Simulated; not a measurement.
Reactions of `C[SiH](O)O[SiH3]`.

Program: an electronic-structure code. Geometries: PBE0-D4/def2-TZVP. ΔE: electronic, gas phase. CCSD(T)/CBS adds triple-zeta CCSD(T) − MP2 to the extrapolated MP2 energy (def2 sets, frozen cores). This one scheme is used for every species. Functionals use def2-TZVPP. B3LYP here is the variant with VWN-RPA as its local correlation; programs differ in this. Open shells (•) are unrestricted, without spin–orbit coupling. For Br outer-core shells are correlated without core-valence functions, which leaves a few kJ/mol of doubt a bond. Scalar relativity is left out up to krypton. One conformer a species, not always the lowest.

| reaction | B2PLYP (eV) | MP2/CBS(def2) (eV) | B3LYP-D4 (eV) | PBE0-D4 (eV) |
| --- | --- | --- | --- | --- |
| `C[SiH](O)O[SiH3]` → `OC[SiH2][SiH2]O` | 3.70 | 3.84 | 3.61 | 3.40 |
| `C[SiH](O)O[SiH3]` + SiH₄ → `O[SiH]([SiH3])O[SiH3]` + CH₄ | 0.20 | 0.23 | 0.14 | 0.09 |
| `C[SiH](O)O[SiH3]` → `O[SiH3]` + `C[Si]O` | 3.24 | 3.48 | 3.26 | 3.31 |
| `C[SiH](O)O[SiH3]` → `CO[SiH3]` + `O[SiH]` | 4.27 | 4.64 | 4.26 | 4.38 |
| `C[SiH](O)O[SiH3]` + `BBr` → `C[Si](O)(Br)O[SiH3]` + BH₃ | -0.16 | -0.26 | -0.22 | -0.20 |
| `C[SiH](O)O[SiH3]` + H₂S → `C[SiH](S)O[SiH3]` + H₂O | 0.52 | 0.38 | 0.46 | 0.36 |
| `C[SiH](O)O[SiH3]` + H₂O → `C[SiH](O)O` + `O[SiH3]` | 0.17 | 0.23 | 0.23 | 0.20 |
| `C[SiH](O)O[SiH3]` + `O[SiH](O)F` → `C[Si@H](O)O[Si@@H](O)F` + `O[SiH3]` | -0.02 | -0.03 | -0.04 | -0.05 |
| `C[SiH](O)O[SiH3]` → `[CH3]`• + `O[SiH]O[SiH3]`• | 4.13 | 4.46 | 4.11 | 4.18 |
| `C[SiH](O)O[SiH3]` + CH₄ → `C[SiH](C)O[SiH3]` + H₂O | 1.26 | 1.18 | 1.23 | 1.13 |

(1) Give the CCSD(T)/CBS values in the same order. (An estimate is asked.)

Largest T1 diagnostic: 0.016, for `O[SiH]`.

Results:

(1) The program gave: 3.68, 0.18, 3.32, 4.40, -0.21, 0.42, 0.24, -0.04, 4.35, 1.17 eV.

Wall-clock times of runs on species here (3 to 15 atoms): PBE0-D4/def2-TZVPP single point (21 runs), 0.2 to 14 s each on 2 to 4 threads, plus one NVIDIA H100 GPU for 4 of the runs; PBE0-D4/def2-TZVP vibrational analysis (16 runs), 0.8 s to 3.7 min each on 2 to 4 threads, plus one NVIDIA H100 GPU for one of the runs. They ran on various AMD EPYC and Arm Neoverse processors (where recorded). Some hosts and some GPUs were shared, and the program was a development build.
